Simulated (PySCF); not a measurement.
B(Cl)(OH)2(NH3) (BClH5NO2), SMILES N.OB(O)Cl (of its parts, which are bonded in the computed structure), neutral, multiplicity 1.

Coordinates come from a PBE0-D3(BJ)/def2-SVP optimisation. Other conformers were not sampled.

Computed with TDDFT-PBE/def2-SVPD (PySCF 2.14.0).

Vertical excitations. Isolated molecule, no solvent.

| state | energy (eV) | λ (nm) | f | main pairs |
|---|---|---|---|---|
| S1 | 5.29 | 234 | 0.006 | HOMO→LUMO 100 % |
| S2 | 5.62 | 221 | 0.015 | HOMO−1→LUMO 100 % |
| S3 | 5.90 | 210 | 0.061 | HOMO−2→LUMO 99 % |
| S4 | 6.05 | 205 | 0.016 | HOMO−3→LUMO 99 % |
| S5 | 6.72 | 185 | 0.003 | HOMO→LUMO+1 100 % |
| S6 | 7.02 | 177 | 0.005 | HOMO→LUMO+2 66 %, HOMO−1→LUMO+1 33 % |
| S7 | 7.13 | 174 | 0.033 | HOMO−1→LUMO+1 57 %, HOMO→LUMO+2 24 %, HOMO→LUMO+3 14 % |
| S8 | 7.15 | 173 | 0.022 | HOMO−4→LUMO 96 % |
| S9 | 7.20 | 172 | 0.002 | HOMO→LUMO+3 84 % |
| S10 | 7.32 | 169 | 0.001 | HOMO−1→LUMO+2 99 % |
| T1 | 5.24 | 237 | 0 | HOMO→LUMO 100 % |
| T2 | 5.57 | 223 | 0 | HOMO−1→LUMO 100 % |
| T3 | 5.78 | 215 | 0 | HOMO−2→LUMO 100 % |
| T4 | 5.98 | 207 | 0 | HOMO−3→LUMO 100 % |
Triplets are in the Tamm–Dancoff approximation, which puts them higher than full response would, so one can lie above its singlet here.
